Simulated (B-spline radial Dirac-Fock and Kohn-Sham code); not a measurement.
Magnetic form factor of the 4f shell of No⁴⁸⁺

System: No⁴⁸⁺, 1s2 2s2 2p6 3s2 3p6 3d10 4s2 4p6 4d10 4f8.

Level of theory: configuration-average Dirac-Fock orbitals; a radial finite-basis atomic code. ⟨j_K⟩ is the integral of the 4f radial density with the spherical Bessel function j_K(4πsr), s = sin θ/λ.

Hund's rules give S = 3, L = 3, J = 6 for 4f8, so g = 1.500, and the dipole approximation is F = ⟨j0⟩ + C₂⟨j2⟩ with C₂ = (2 − g)/g = 0.333.

| s (Å⁻¹) | ⟨j0⟩ | ⟨j2⟩ | ⟨j4⟩ | ⟨j6⟩ | F (dipole) |
| --- | --- | --- | --- | --- | --- |
| 0 | 1.0000 | 0.0000 | 0.0000 | 0.0000 | 1.0000 |
| 0.06 | 0.9978 | 0.0009 | 0.0000 | 0.0000 | 0.9981 |
| 0.07 | 0.9971 | 0.0012 | 0.0000 | 0.0000 | 0.9975 |
| 0.09 | 0.9951 | 0.0019 | 0.0000 | 0.0000 | 0.9958 |
| 0.11 | 0.9928 | 0.0029 | 0.0000 | 0.0000 | 0.9937 |
| 0.13 | 0.9899 | 0.0040 | 0.0000 | 0.0000 | 0.9912 |
| 0.16 | 0.9847 | 0.0061 | 0.0000 | 0.0000 | 0.9868 |
| 0.2 | 0.9763 | 0.0095 | 0.0000 | 0.0000 | 0.9794 |
| 0.24 | 0.9660 | 0.0135 | 0.0001 | 0.0000 | 0.9705 |
| 0.3 | 0.9473 | 0.0208 | 0.0002 | 0.0000 | 0.9543 |
| 0.36 | 0.9250 | 0.0295 | 0.0003 | 0.0000 | 0.9348 |
| 0.45 | 0.8852 | 0.0448 | 0.0008 | 0.0000 | 0.9001 |
| 0.55 | 0.8332 | 0.0643 | 0.0018 | 0.0000 | 0.8546 |
| 0.67 | 0.7622 | 0.0899 | 0.0037 | 0.0001 | 0.7922 |
| 0.82 | 0.6647 | 0.1232 | 0.0077 | 0.0003 | 0.7057 |
| 1.01 | 0.5354 | 0.1632 | 0.0156 | 0.0009 | 0.5898 |
| 1.24 | 0.3842 | 0.2018 | 0.0295 | 0.0027 | 0.4514 |
| 1.52 | 0.2261 | 0.2277 | 0.0513 | 0.0069 | 0.3020 |

Radial moments of the shell: ⟨r²⟩ = 0.08149, ⟨r⁴⟩ = 0.01058, ⟨r⁶⟩ = 0.002011 in powers of bohr.

Values without a named source are computed, but for edge energies of neutral atoms, which are taken from tables.
